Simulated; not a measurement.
One start relaxed at several levels (unnamed code in def2-TZVP with def2 ECPs; no orbitals frozen; the program runs unrestricted): RhH, multiplicity 5.

```xyz
2

Rh    -0.0222    -0.0233    -0.8629
H      0.0222     0.0233     0.8629
```
Charge 0, spin multiplicity 5.

CCSD(T) started from a stationary point reached with PBE0/def2-TZVP with def2 ECPs. Bonds are judged by distance (1.2 times the sum of covalent radii, 1.32 for bridging hydrogen, 1.5 where pieces are held stiffly; atoms across a flat four-ring of two O, N, S or halogen bridges, and doubly bridged s-block atoms, are not joined).

The multiplicity alone is fixed; the levels may sit in different spatial states.

| level | first stationary point | lowering from it (kcal/mol) | final structure | point group | Rh–H bonds (Å) | lowest mode (cm⁻¹) | rough cost (core-s, shared machine) |
|---|---|---|---|---|---|---|---|
| PBE | minimum | 0.0 | same bonds | C∞v | 1.747 | 1403 | 20 |
| r2SCAN | minimum | 0.0 | same bonds | C∞v | 1.727 | 1482 | 30 |
| B3LYP (VWN5) | minimum | 0.0 | same bonds | C∞v | 1.747 | 1427 | 20 |
| PBE0 | minimum | 0.0 | same bonds | C∞v | 1.721 | 1521 | 20 |
| CCSD(T) | minimum | 0.0 | same bonds | C∞v | … | … | 200 (from a pre-relaxed start) |

Problem. Estimate the withheld CCSD(T) entries.

Solution. 
- CCSD(T), Rh–H bonds (Å): 1.691
- CCSD(T), lowest mode (cm⁻¹): 1683

Spin–orbit coupling is left out, which matters for heavy atoms.
PBE: At this level the state lies 58.7 kcal/mol above the end found at multiplicity 3.
PBE, r2SCAN, B3LYP (VWN5), PBE0: At the end point <S²> = 6.00.
r2SCAN: At this level the state lies 51.6 kcal/mol above the end found at multiplicity 3.
B3LYP (VWN5): At this level the state lies 56.1 kcal/mol above the end found at multiplicity 3.
PBE0: At this level the state lies 54.0 kcal/mol above the end found at multiplicity 3.
CCSD(T): At this level the state lies 46.6 kcal/mol above the end found at multiplicity 3.
CCSD(T): At the end point <S²> of the reference = 6.01.
CCSD(T): Frozen orbitals beyond the core potentials: 0.
